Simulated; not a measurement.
# One elementary step

Start structure (BH5SO2, singlet), relaxed at PBE0-D4/def2-TZVP:

| atom | x (Å) | y (Å) | z (Å) |
| --- | --- | --- | --- |
| B1 | 0.8427 | -0.8912 | -0.1679 |
| H2 | 1.1002 | -0.7796 | 0.9952 |
| O3 | -0.0834 | -0.0549 | -0.7035 |
| O4 | 1.4368 | -1.8149 | -0.9701 |
| H5 | -1.4469 | 2.9931 | 1.2392 |
| S6 | -2.2629 | 1.9292 | 1.2619 |
| H7 | -0.2316 | -0.2164 | -1.6412 |
| H8 | 2.0755 | -2.3635 | -0.5118 |
| H9 | -1.4306 | 1.1981 | 0.4979 |

The step: BH₃O₂ ([OH][BH][OH]) + H₂S → BH₃SO₂ ([OH][B]([OH])[SH]) + H₂; bonds formed: B1–S6, H2–H5; bonds broken: B1–H2, H5–S6. Computed with an electronic-structure code (basis: def2-TZVPP and def2-QZVPP); correlated methods freeze the cores. Extrapolation: Hartree–Fock as exp(−7.88 √X), correlation as X^−2.97. Energies below are by CCSD(T) at an estimated basis limit (MP2 extrapolated from triple and quadruple zeta, plus CCSD(T) − MP2 in triple zeta).

What are the electronic barrier and the energy of the step, from the start structure to the end structure? (Judge from chemistry; the value comes from the calculation.)

By the calculation: Barrier 181.8 kJ/mol; step energy -26.5 kJ/mol (downhill); reverse barrier, their difference, 208.3 kJ/mol. Barrier and step energy count from the start structure, the reverse barrier from the end structure.

The saddle point: One imaginary mode of 1020i cm⁻¹.
```json
{"pair": "B1–S6", "start (Å)": "4.43", "saddle (Å)": "2.19", "end (Å)": "1.83"}
{"pair": "H2–H5", "start (Å)": "4.56", "saddle (Å)": "1.01", "end (Å)": "0.75"}
{"pair": "B1–H2", "start (Å)": "1.20", "saddle (Å)": "1.36", "end (Å)": "3.61"}
{"pair": "H5–S6", "start (Å)": "1.34", "saddle (Å)": "1.68", "end (Å)": "3.24"}
```

Zero-point energy (harmonic, PBE0-D4): ZPE is 155.9 kJ/mol at the start and 151.5 kJ/mol at the saddle, so the barrier goes from 181.8 to 177.4 kJ/mol.

No T1 diagnostic of these runs exceeds 0.013.

Labels in which every atom is bracketed show which atoms are joined, not bond orders.

For scale, one of the runs: CCSD(T)/def2-TZVPP, 205 basis functions, launched by `dft run in.yaml --threads 4 --pin off --events-out ev --progress --plain --max-ram 9574MiB`. Time: 78 s of wall clock on 4 CPU threads of an AMD EPYC 7R43; the host was shared. Peak host memory: 2.7 GiB.
